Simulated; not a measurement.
All-electron atom: Fm LXX in [Ar] 3d10 4s2 4p1 (the NIST ground configuration).

Calculated with a radial shooting solver on a logarithmic mesh with Libxc functionals: Dirac Kohn-Sham, relativistic LDA (MacDonald-Vosko exchange, VWN5 correlation), spin-unpolarised, spherical densities, finite nucleus; open shells fill j = l - 1/2 first; Fermi nuclear charge, rms radius 5.89 fm (estimated from 0.836 A^(1/3) + 0.57 fm).

Energy parts (eV):
| part | energy |
|---|---|
| total | -826905.82 |
| kinetic | 1087895.60 |
| electron-nucleus | -2030238.77 |
| Hartree | 122780.76 |
| exchange-correlation | -7343.41 |

Orbitals (lengths in bohr, moments of r in powers of bohr; r(max) is where P^2 peaks):
orbital  occ.  eigenvalue (eV)       <r^4>  <1/r>    r(max)
1s1/2       2        -145592.7   1.267e-07  142.5  0.006970
2s1/2       2        -31771.99  0.00001624  36.86   0.04274
2p1/2       2        -30945.61   8.986e-06  36.88   0.02967
2p3/2       4        -25173.03  0.00001959  25.09   0.03962
3s1/2       2        -11369.14   0.0005347  13.55    0.1201
3p1/2       2        -10998.93   0.0004402  13.47    0.1103
3p3/2       4        -9578.083   0.0007501  10.33    0.1292
3d3/2       4        -9021.258   0.0004500  10.20   0.09816
3d5/2       6        -8740.583   0.0005207  9.628    0.1030
4s1/2       2        -5639.684    0.007199  6.554    0.2517
4p1/2       1        -5474.757    0.006776  6.481    0.2452
4p3/2       0        -4968.132    0.009965  5.364    0.2738

The highest occupied level is 4p1/2 at -5474.8 eV. The electron density at the nucleus is 1.195e+07 e/bohr^3. For comparison, the ionisation energy in NIST's Atomic Spectra Database is 5510 eV (theoretical). In exact Kohn-Sham theory the highest level is minus the ionisation energy, but local and semilocal functionals leave it too shallow, through self-interaction and a potential that decays too fast; potentials with the right tail come closer. Summed over all electrons, <r^2> = 0.5655 bohr^2, which gives a Langevin (diamagnetic) susceptibility term of -0.448 x 10^-6 cm^3/mol. The density falls to 0.001 e/bohr^3 at r = 0.65 bohr.

Beside tabulated values, note that spin-unpolarised runs miss the spin-polarisation part of the exchange energy of open shells.

The calculation behind this took 0.07 s of wall time on one thread (processor not recorded).
